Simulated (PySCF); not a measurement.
Choosing a molecule for a target property.

Each SMILES stands for a single optimised conformer of the isolated species, non-relativistic unless stated. Electronic properties by PySCF.

Dipoles, sizes and rotational constants follow the conformer. The torsions of the flexible species, by atom-mapped SMILES:
- `[CH2:1]=[N:2][C:3](=[CH2:4])[O:5][SiH2:6][OH:7]`: C1–N2–C3–C4 43°, N2–C3–O5–Si6 -4°, C3–O5–Si6–O7 179°, H–O7–Si6–O5 179°
- `[CH2:1]=[CH:2][C@H:3]([CH2:4][F:5])[O:6][CH2:7][F:8]`: C1–C2–C3–C4 -100°, C2–C3–C4–F5 66°, C2–C3–O6–C7 -155°, C3–O6–C7–F8 -75°
- `[CH:1]#[C:2][CH2:3][NH:4][N:5]=[C:6]([CH3:7])[CH3:8]`: C2–C3–N4–N5 -89°, C3–N4–N5–C6 158°
- `[CH2:1]=[CH:2][C:3]1([F:4])[CH2:5][O:6][CH2:7]1`: C1–C2–C3–F4 0°
- `[CH3:1][CH:2]([CH3:3])[c:4]1[n:5][cH:6][cH:7][nH:8]1`: C1–C2–C4–N5 118°

The conformers of `N[Si@@H]1COC[SiH2]N1` aren't listed.

**Question.** Wanted: HOMO–LUMO gap between 8.8 eV and 9.5 eV (CAM-B3LYP/def2-SVPD) and lowest singlet excitation above 4.2 eV (TDDFT CAM-B3LYP/def2-SVPD), at GFN2-xTB geometries. Which candidate meets both?
A. `C=CC1(F)COC1`
B. `C=C[C@H](CF)OCF`
C. `C#CCNN=C(C)C`
D. `N[Si@H]1N[SiH2]COC1`
E. `c1c(C)pc(pc1)F`
F. `C=NC(=C)O[SiH2]O`

**Answer.** D. Computed values:
```csv
species,HOMO–LUMO gap,lowest singlet excitation
c1c(C)pc(pc1)F,7.23 eV,4.12 eV
C=NC(=C)O[SiH2]O,7.58 eV,4.32 eV
C#CCNN=C(C)C,8.67 eV,5.80 eV
N[Si@H]1N[SiH2]COC1,8.88 eV,5.93 eV
C=CC1(F)COC1,10.10 eV,7.09 eV
C=C[C@H](CF)OCF,10.31 eV,7.44 eV
```

**Question.** Wanted: HOMO energy below -8 eV (CAM-B3LYP/def2-SVPD) and electronic spatial extent ⟨r²⟩ about the centre of nuclear charge below 1100 bohr² (CAM-B3LYP/def2-SVPD), at GFN2-xTB geometries. Which candidate meets both?
A. `C=C[C@H](CF)OCF`
B. `CC(C)c1ncc[nH]1`
C. `C=CC1(F)COC1`
D. `C#CCNN=C(C)C`
E. `CC1=PC(F)=PC=C1`
F. `C=NC(=C)O[SiH2]O`

**Answer.** C. Computed values:
| species | HOMO energy | electronic spatial extent ⟨r²⟩ about the centre of nuclear charge |
| --- | --- | --- |
| C=C[C@H](CF)OCF | -9.36 eV | 1141 bohr² |
| C=CC1(F)COC1 | -9.18 eV | 718 bohr² |
| CC1=PC(F)=PC=C1 | -8.37 eV | 1285 bohr² |
| C=NC(=C)O[SiH2]O | -7.90 eV | 1080 bohr² |
| CC(C)c1ncc[nH]1 | -7.67 eV | 991 bohr² |
| C#CCNN=C(C)C | -7.45 eV | 1308 bohr² |

**Question.** Wanted: dipole moment between 2 D and 3 D (CAM-B3LYP/def2-SVPD) and static isotropic polarisability above 65 au (CAM-B3LYP/def2-SVPD), at GFN2-xTB geometries. Which candidate meets both?
A. `C=NC(=C)O[SiH2]O`
B. `C=C[C@H](CF)OCF`
C. `C=CC1(F)COC1`
D. `Cc1ccpc(F)p1`

**Answer.** A. Computed values:
```
         species  dipole moment  static isotropic polarisability
    C=CC1(F)COC1         1.50 D                          62.4 au
 C=C[C@H](CF)OCF         1.87 D                          67.8 au
C=NC(=C)O[SiH2]O         2.24 D                          78.0 au
    Cc1ccpc(F)p1         3.48 D                         108.2 au
```

Run times: 7 timed runs behind this (TDDFT CAM-B3LYP/def2-SVPD; inputs of 13 to 18 atoms) took 48 s to 2.9 min of wall time each (median 75 s), on one thread of Arm Neoverse N1 or Arm Neoverse V1 (where recorded). Some hosts were shared with other jobs.
